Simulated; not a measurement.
Consider the silylene formation by 1,1-elimination: `O[SiH]([GeH3])[CH2][GaH2]` → `[GaH2][CH2][GeH3]` + `O[SiH]`.

Computed with an electronic-structure code on PBE0-D4/def2-TZVP structures; ΔE is electronic, products minus reactants. CBS: MP2 limit from def2 TZ/QZ plus the TZ coupled-cluster correction, frozen cores. This one scheme is used for every species. Functionals use def2-TZVPP. B3LYP here is the variant with VWN-RPA as its local correlation; programs differ in this. HSE06 is defined as in plane-wave codes. For Ga, Ge outer-core shells are correlated without core-valence functions, which leaves a few kJ/mol of doubt a bond. Scalar relativity is left out up to krypton. One conformer a species, not always the lowest. Close contacts that the SMILES don't draw, and that count in the energies: Ga···O 2.24 Å in `O[SiH]([GeH3])[CH2][GaH2]`.

| level | ΔE (kJ/mol) | difference from CCSD(T)/CBS |
| --- | --- | --- |
| LDA (SPW92) | 281.7 | 39.5 |
| BLYP-D4 | 222.5 | -19.7 |
| B3LYP-D4 | 236.6 | -5.6 |
| r2SCANh-D4 | 267.4 | 25.2 |
| r2SCAN0-D4 | 270.1 | 27.9 |
| HSE06-D4 | 259.0 | 16.8 |
| BHLYP-D4 | 251.1 | 8.9 |
| revPBE | 211.8 | -30.4 |
| BLYP | 195.1 | -47.1 |
| r2SCAN | 261.8 | 19.6 |
| B3LYP | 214.8 | -27.4 |
| RPA@PBE/def2-TZVPP | 214.5 | -27.7 |
| MP2/def2-SVP | 245.6 | 3.4 |
| CCSD/def2-SVP | 227.5 | -14.7 |
| HF/def2-TZVPP | 213.1 | -29.1 |
| HF/CBS(def2) | 211.2 | -31.0 |
| CCSD(T)/CBS | 242.2 | 0 |

Largest T1 diagnostic among the species: 0.016.

In def2-TZVPP, CCSD(T) changes the Hartree–Fock value by +23.0 kJ/mol (the triples alone add +4.3 kJ/mol) and MP2 changes it by +36.6 kJ/mol. From PBE to PBE0 (25 % exact exchange), in def2-TZVPP and without D4, ΔE moves by +14.0 kJ/mol. At CCSD(T), def2-SVP lies −12.0 kJ/mol from the extrapolated value and def2-TZVPP −6.0 kJ/mol.

CCSD(T)/CBS has its own doubt, a few kJ/mol and more with outer-core shells, so smaller differences from it don't rank the levels.

Wall-clock times of runs on species here (4 to 14 atoms): BLYP-D4/def2-TZVPP single point (3 runs), 0.3 to 9.5 s each on 2 to 4 threads, plus one NVIDIA H100 GPU for one of the runs; PBE0-D4/def2-TZVP vibrational analysis (3 runs), 6 s to 2.7 min each on 2 to 4 threads, plus one NVIDIA H100 GPU for one of the runs. They ran on various AMD EPYC and Arm Neoverse processors. The hosts and some GPUs were shared, and the program was a development build.
